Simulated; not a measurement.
Values are calculated unless marked as measured or tabulated.
The radon ion Rn6+, configuration [Hg]. Level of theory: Dirac Kohn-Sham, PBE, spin-unpolarised, spherical densities, finite nucleus; Fermi nuclear charge, rms radius 5.6915 fm (a radial shooting solver on a logarithmic mesh with Libxc functionals).

Spin-orbit splittings of the eigenvalues, e(l+1/2) - e(l-1/2), with zeta = 2 splitting/(2l+1) and mean radii in bohr:

| shell | occ. | splitting (eV) | zeta (eV) | <r> j=l-1/2 | <r> j=l+1/2 |
|---|---|---|---|---|---|
| 2p | 6 | 2751 | 1834 | 0.05103 | 0.06045 |
| 3p | 6 | 622.1 | 414.7 | 0.1532 | 0.1703 |
| 3d | 10 | 130.3 | 52.10 | 0.1475 | 0.1526 |
| 4p | 6 | 156.4 | 104.3 | 0.3563 | 0.3914 |
| 4d | 10 | 29.15 | 11.66 | 0.3923 | 0.4032 |
| 4f | 14 | 7.049 | 2.014 | 0.4041 | 0.4099 |
| 5p | 6 | 32.87 | 21.91 | 0.8096 | 0.8918 |
| 5d | 10 | 4.580 | 1.832 | 1.038 | 1.068 |

Time and hardware: the calculation behind this needed 0.14 s on one thread (processor not recorded).
